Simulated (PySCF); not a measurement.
Which orbitals make which state

Compound: CoI(CO)4, C4CoIO4 (singlet state).
SMILES: `[O+]#[C-]->[Co]([I])(<-[C-]#[O+])(<-[C-]#[O+])<-[C-]#[O+]`

Theory: TDDFT B3LYP/def2-SVPD, vertical, gas phase, core orbitals frozen in the response, def2 core potentials past Kr (PySCF). Isolated species at its PBE0-D3(BJ)/def2-SVP geometry, gas phase. Spin–orbit coupling is left out.

Orbital energies (eV): HOMO-3 -8.12, HOMO-2 -8.10, HOMO-1 -6.91, HOMO -6.90, LUMO -3.13, LUMO+1 -1.94, LUMO+2 -1.93.

Computed singlets:

| state | E (eV) | f |
| --- | --- | --- |
| S1 | 2.36 | 0.0000 |
| S2 | 2.38 | 0.0000 |
| S3 | 3.16 | 0.0013 |
| S4 | 3.16 | 0.0013 |
| S5 | 3.82 | 0.0000 |
| S6 | 3.90 | 0.0003 |
| S7 | 3.91 | 0.0002 |
| S8 | 3.97 | 0.0073 |
| S9 | 4.07 | 0.0021 |
| S10 | 4.09 | 0.0020 |
| S11 | 4.37 | 0.0002 |
| S12 | 4.49 | 0.0080 |
| S13 | 4.49 | 0.0080 |
| S14 | 4.54 | 0.0006 |
| S15 | 4.65 | 0.0000 |

Problem. Which orbital pair leads each of S1 and S2, and how does its energy difference Δε compare with the excitation energy?

Solution. 

| state | leading configuration | weight | Δε (eV) | E (eV) | E − Δε (eV) | f | other configurations |
| --- | --- | --- | --- | --- | --- | --- | --- |
| S1 | HOMO→LUMO | 0.86 | 3.77 | 2.36 | -1.40 | 0.0000 | H-2→L (9%) |
| S2 | HOMO-1→LUMO | 0.86 | 3.78 | 2.38 | -1.39 | 0.0000 | H-3→L (8%) |

E − Δε runs from -1.40 to -1.39 eV. 

H and L stand for HOMO and LUMO. The other states: S3 3.16 eV, f 0.0013, H-2→L (82%); S4 3.16 eV, f 0.0013, H-3→L (82%); S5 3.82 eV, f 0.0000, H→L+1 (57%), H-1→L+2 (23%), H-2→L+1 (9%); S6 3.90 eV, f 0.0003, H→L+2 (42%), H-1→L+1 (32%); S7 3.91 eV, f 0.0002, H-1→L+2 (51%), H→L+1 (22%); S8 3.97 eV, f 0.0073, H-1→L+1 (46%), H→L+2 (40%); S9 4.07 eV, f 0.0021, H-5→L (73%); S10 4.09 eV, f 0.0020, H-6→L (73%); S11 4.37 eV, f 0.0002, H→L+3 (55%), H-1→L+4 (34%); S12 4.49 eV, f 0.0080, H-1→L+4 (29%), H-1→L+3 (18%), H→L+3 (16%); S13 4.49 eV, f 0.0080, H-1→L+3 (27%), H-1→L+4 (22%), H→L+4 (19%); S14 4.54 eV, f 0.0006, H→L+4 (49%), H-1→L+3 (39%); S15 4.65 eV, f 0.0000, H-2→L+1 (44%), H-3→L+2 (34%).

Triplets, Tamm–Dancoff:

| state | E (eV) | λ (nm) | main configurations (H = HOMO, L = LUMO) |
| --- | --- | --- | --- |
| T1 | 1.78 | 696.8 | H→L (73%), H-2→L (19%) |
| T2 | 1.81 | 686.4 | H-1→L (73%), H-3→L (19%) |
| T3 | 2.60 | 476.1 | H-2→L (63%), H→L (13%) |
| T4 | 2.61 | 475.4 | H-3→L (63%), H-1→L (14%) |

Summed over the main configurations (up to three a state, each over 8%) of all 15 singlets, the electron leaves HOMO-1 with weight 4.08, HOMO with weight 3.85, HOMO-2 with weight 1.44 and HOMO-3 with weight 1.25.

All these states lie below the vertical ionisation energy of 8.78 eV (ΔSCF).

On one thread, Arm Neoverse V1 (aarch64), no GPU (shared host), this took 7.5 min (with the writing of density and orbital grids) and 1.3 GiB of memory at its peak.
